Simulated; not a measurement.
A set of 12 reactions (hydrolysis), with CCSD(T)/CBS values in kJ/mol:

```json
{"reaction": "`Cc1ccc(O)cc1` + H₂O → `Oc1ccc(O)cc1` + CH₄", "ΔE": "32.3"}
{"reaction": "`FB[SiH3]` + H₂O → `OBF` + SiH₄", "ΔE": "-178.8"}
{"reaction": "`[SiH3][GeH2][GaH2]` + H₂O → `[OH][GeH2][SiH3]` + `[GaH3]`", "ΔE": "40.5"}
{"reaction": "`[CH3][Mo]([NH2])(=[S])=[S]` + H₂O → `[CH3][Mo]([OH])(=[S])=[S]` + NH₃", "ΔE": "-11.7"}
{"reaction": "`C#C[Si](F)(F)F` + H₂O → `O[Si](F)(F)F` + `C#C`", "ΔE": "-72.9"}
{"reaction": "`Cl[Si]Cl` + H₂O → `O[Si]Cl` + HCl", "ΔE": "-15.7"}
{"reaction": "`C[SiH](F)S` + H₂O → `C[SiH](O)S` + H–F", "ΔE": "39.6"}
{"reaction": "`C=C=C(F)BC` + H₂O → `C=C=C(O)F` + `BC`", "ΔE": "112.2"}
{"reaction": "`NB(S)Cl` + H₂O → `OB(S)Cl` + NH₃", "ΔE": "-13.4"}
{"reaction": "`C#[C][Hf]([F])([F])[C]#C` + H₂O → `C#[C][Hf]([OH])([F])[F]` + `C#C`", "ΔE": "-105.5"}
{"reaction": "`OB([SiH3])OCF` + H₂O → `OB(O)[SiH3]` + `OCF`", "ΔE": "1.1"}
{"reaction": "`C/N=C\\C=N\\C` + H₂O → `C/N=C/O` + `C=NC`", "ΔE": "5.5"}
```

Isolated molecules relaxed with PBE0-D4/def2-TZVP; ΔE leaves out vibrations. CBS: MP2 limit from def2 TZ/QZ plus the TZ coupled-cluster correction, frozen cores. Small cases extrapolate CCSD(T) itself. Double bonds are as drawn, so ΔE can hold a change between cis and trans. Functionals use def2-TZVPP. B3LYP here is the variant with VWN-RPA as its local correlation; programs differ in this. Elements past krypton have def2 core potentials. For Ga, Ge, Hf, Mo outer-core shells are correlated without core-valence functions, which leaves a few kJ/mol of doubt a bond. Scalar relativity is left out up to krypton. Each species was taken in one conformer, which may not be the lowest.

Problem. Give the mean, mean absolute and largest difference (level minus CCSD(T)/CBS, kJ/mol) for: PBE-D4, B3LYP-D4, ωB97X-V, ωB97M-V, B2PLYP, PBE, r2SCAN, PBE0, HF/def2-TZVPP, MP2/def2-TZVPP, SCS-MP2/def2-TZVPP, CCSD(T)/def2-TZVPP, HF/def2-QZVPP, MP2/CBS(def2). (Best estimate.)

Solution. The program gave:
| level | mean | mean absolute | largest |
| --- | --- | --- | --- |
| PBE-D4 | -2.3 | 6.6 | -16.2 |
| B3LYP-D4 | -5.4 | 5.6 | -13.7 |
| ωB97X-V | -8.1 | 8.3 | -16.3 |
| ωB97M-V | -6.7 | 6.9 | -13.7 |
| B2PLYP | -7.2 | 7.5 | -13.2 |
| PBE | -4.5 | 7.6 | -19.3 |
| r2SCAN | -7.0 | 7.3 | -18.6 |
| PBE0 | -4.5 | 5.4 | -13.9 |
| HF/def2-TZVPP | -13.8 | 14.8 | -30.0 |
| MP2/def2-TZVPP | -2.1 | 3.2 | -10.9 |
| SCS-MP2/def2-TZVPP | -4.9 | 5.0 | -15.5 |
| CCSD(T)/def2-TZVPP | -3.6 | 4.0 | -7.2 |
| HF/def2-QZVPP | -13.5 | 14.8 | -31.9 |
| MP2/CBS(def2) | 1.6 | 2.9 | 5.9 |

The largest T1 diagnostic in the set is 0.025, for `[CH3][Mo]([OH])(=[S])=[S]` (customary mark 0.02).

CCSD(T)/CBS is a level of theory with its own doubt, and the functionals carry their triple-zeta basis error, so these figures describe this set and don't rank the functionals.

Wall times of runs on species here (2 to 16 atoms): PBE-D4/def2-TZVPP single point (35 runs), 0.2 to 10 s each on 2 to 8 threads, plus one NVIDIA H100 GPU for 2 of the runs; B97M-V/def2-TZVPP single point (33 runs), 0.45 to 32 s each on 2 to 8 threads, plus one NVIDIA H100 GPU for 2 of the runs; MP2/def2-QZVPP single point (22 runs), 4.3 to 36 s each on 2 to 8 threads, plus one NVIDIA H100 GPU for 3 of the runs; PBE0-D4/def2-TZVP vibrational analysis (33 runs), 0.8 s to 3.9 min each on 2 to 8 threads, plus one NVIDIA H100 GPU for 3 of the runs. They ran on various AMD EPYC, Arm Neoverse and Intel Xeon processors (where recorded). Some hosts and some GPUs were shared with other jobs. The program was a development build.
